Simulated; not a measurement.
System: HTe, net charge 1, triplet state. 
Structure (B3LYP-D3(BJ)/def2-TZVP minimum search):
```xyz
2

Te     0.0000     0.0000    -0.0316
H      0.0000     0.0000     1.6435
```
Charge +1, spin multiplicity 3.

### Question
Give the harmonic wavenumbers at B3LYP-D3(BJ)/def2-TZVP (finite differences of forces, unscaled).

### Answer
2091 cm⁻¹. Zero-point energy 3.0 kcal/mol.

### Question
From these and the geometry, give the ideal-gas thermochemistry at 298.15 K and 1 atm (rigid rotor, harmonic oscillator).

### Answer
Point group C∞v, rotational symmetry number 1. Rotational constants 180.1, 180.1 GHz. S(trans) 40.47, S(rot) 9.02, S(vib) 0.00, S(elec, spin only) 2.18, S 51.7 cal/(mol K). H(298) - H(0) 2.07 kcal/mol; G - E(el) -10.3 kcal/mol.
